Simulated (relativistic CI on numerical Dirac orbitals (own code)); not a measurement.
Method of calculation: Dirac-Coulomb-Breit CI, separate exchange-only KLI orbitals for each configuration, model QED, unscaled Slater integrals (own radial code, finite nucleus).

The strongest absorption lines from the ground level of an ion, among the configurations computed and to levels below about 951 eV (vacuum wavelength in nm, gf): 2.0513 (0.26), 2.0799 (5.3), 2.0993 (3.2), 2.2180 (0.94), 2.3832 (0.24), 2.3878 (0.35), 2.4154 (0.31), 3.8348 (0.048).

(1) Which ion is it?
A. Hs⁶⁹⁺
B. Fl⁷⁵⁺
C. Fl⁷⁷⁺
D. No⁶³⁺

## Answers

(1) B. Fl⁷⁵⁺ has 39 electrons and the ground level 4s2 4p6 4d3 2D_3/2; the strongest line goes to 4s2 4p6 4d2 4f 4G°_5/2. The pattern of lines fixes the number of electrons, and along that sequence the line energies rise steadily with the charge (about as its square where n changes within one kind of shell, about linearly where n is kept but much faster in heavy ions where fine structure, which grows about as Z⁴, sets the gap, and irregularly where shells cross), which fixes Z. Configurations outside the model, such as inner-shell arrays, can give stronger lines. At this charge energies of transitions that change n are usually good to better than 1 %, and those within a shell (Δn = 0) to a few per cent.

LS names give the leading component of a level, which can be under half, so a name can repeat, a term be missing and a line seem to break the LS rules.

Run time: the run behind this took 2.1 s (wall time) on one thread of Intel Xeon Platinum 8375C (Ice Lake). The host was shared, so the time is rough.
